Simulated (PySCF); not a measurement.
Values are calculated unless marked as measured or tabulated.
# CH6ClGeSi

The system: CH6ClGeSi, a small molecule (built as: Ge site whose three back bonds go to SiH3, CH3, Cl); neutral, doublet. The structure, one conformer, was relaxed in the gas phase by PBE0-D3(BJ)/def2-SVP. No frequency run checks that it is a minimum.

SMILES: [CH3][Ge]([SiH3])[Cl]

Coordinates in Å:
```
Ge1     0.375    0.652    0.661
Si2    -1.872    0.144   -0.015
C3      1.729   -0.668    0.139
Cl4     0.877    2.473   -0.450
H5     -2.338   -1.082    0.703
H6     -1.940   -0.094   -1.491
H7     -2.744    1.298    0.347
H8      1.518   -1.633    0.623
H9      2.728   -0.322    0.439
H10     1.708   -0.793   -0.954
```

EPR values by unrestricted B3LYP, IGLO-III on C Cl Si, def2-TZVP-core on Ge, pcH-1 on H (-core: s and p functions uncontracted, three tight s functions added).

Problem. Predict g and the largest hyperfine couplings. Where does the spin sit?

Solution. g = 2.0021, 2.0082, 2.0275. The spin sits on Ge1 (73 %, bonded to 1 C + 1 Cl + 1 Si) by Mulliken populations.
```
atom  isotope  isotropic (MHz)  dipolar, principal values (MHz)
 Ge1     73Ge           -208.3                -59.7, 29.2, 30.4
 Si2     29Si           -104.4                -27.4, 12.3, 15.2
  H6       1H             64.1                   -2.9, 0.2, 2.8
 H10       1H             51.5                   -4.7, 1.1, 3.6
 Cl4     35Cl             12.3               -19.8, -17.0, 36.8
  C3      13C             32.9                 -6.4, -5.6, 12.0
```

Problem. How do the isotropic couplings move with BHandHLYP?

Solution. Ge1 -208.3 to -227.3 MHz, Si2 -104.4 to -103.7 MHz, H6 64.1 to 62.7 MHz, H10 51.5 to 50.4 MHz.

Hyperfine couplings lack scalar relativity, which matters from Cu on.

Of two timed runs behind this (inputs of 10 atoms), the shorter took 2.1 min of wall time and the longer 2.3 min, on one thread of Arm Neoverse V1. The hosts were shared with other jobs.
